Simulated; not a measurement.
Species: Sg3+. Configuration: [Rn] 5f14 6d1 7s2 (not the ground configuration). All-electron calculation, Dirac Kohn-Sham, PBE, spin-unpolarised, spherical densities, finite nucleus; open shells fill j = l - 1/2 first; Fermi nuclear charge, rms radius 5.97 fm (estimated from 0.836 A^(1/3) + 0.57 fm). Program: a radial shooting solver on a logarithmic mesh with Libxc functionals.

Unscreened Slater integrals over Kohn-Sham orbitals (hartree). Large and small components are both included. Empty in this configuration: 6d5/2.

integral            value
F0(7s1/2,7s1/2)   0.35871
F0(7s1/2,6d3/2)   0.40015
G2(7s1/2,6d3/2)   0.13703
F0(7s1/2,5f7/2)   0.45220
G3(7s1/2,5f7/2)  0.024786
F0(7s1/2,5f5/2)   0.45329
G3(7s1/2,5f5/2)  0.023839
F0(7s1/2,6d5/2)   0.39418
G2(7s1/2,6d5/2)   0.15010
F0(6d3/2,6d3/2)   0.48213
F2(6d3/2,6d3/2)   0.25948
F0(6d3/2,5f7/2)   0.59464
F2(6d3/2,5f7/2)   0.18994
G3(6d3/2,5f7/2)  0.069718
G5(6d3/2,5f7/2)  0.054358
F0(6d3/2,5f5/2)   0.59671
F2(6d3/2,5f5/2)   0.18541
G1(6d3/2,5f5/2)  0.077878
G3(6d3/2,5f5/2)  0.065076
F0(6d3/2,6d5/2)   0.46960
F2(6d3/2,6d5/2)   0.25228
G2(6d3/2,6d5/2)   0.25133
G4(6d3/2,6d5/2)   0.16887
F0(5f7/2,5f7/2)    1.0398
F2(5f7/2,5f7/2)   0.52351
F4(5f7/2,5f7/2)   0.34558
F6(5f7/2,5f7/2)   0.25534
F0(5f7/2,5f5/2)    1.0533
F2(5f7/2,5f5/2)   0.53021
F4(5f7/2,5f5/2)   0.35013
G2(5f7/2,5f5/2)   0.52896
G4(5f7/2,5f5/2)   0.34945
G6(5f7/2,5f5/2)   0.25829
F0(5f7/2,6d5/2)   0.56847
F2(5f7/2,6d5/2)   0.17190
F4(5f7/2,6d5/2)  0.086710
G1(5f7/2,6d5/2)  0.069642
G3(5f7/2,6d5/2)  0.058793
G5(5f7/2,6d5/2)  0.046268
F0(5f5/2,5f5/2)    1.0672
F2(5f5/2,5f5/2)   0.53768
F4(5f5/2,5f5/2)   0.35533
F0(5f5/2,6d5/2)   0.57028
F2(5f5/2,6d5/2)   0.16759
F4(5f5/2,6d5/2)  0.083326
G1(5f5/2,6d5/2)  0.063488
G3(5f5/2,6d5/2)  0.054764
G5(5f5/2,6d5/2)  0.043402
F0(6d5/2,6d5/2)   0.45823
F2(6d5/2,6d5/2)   0.24694
F4(6d5/2,6d5/2)   0.16586

The run behind this took 0.23 s on one thread (processor not recorded).
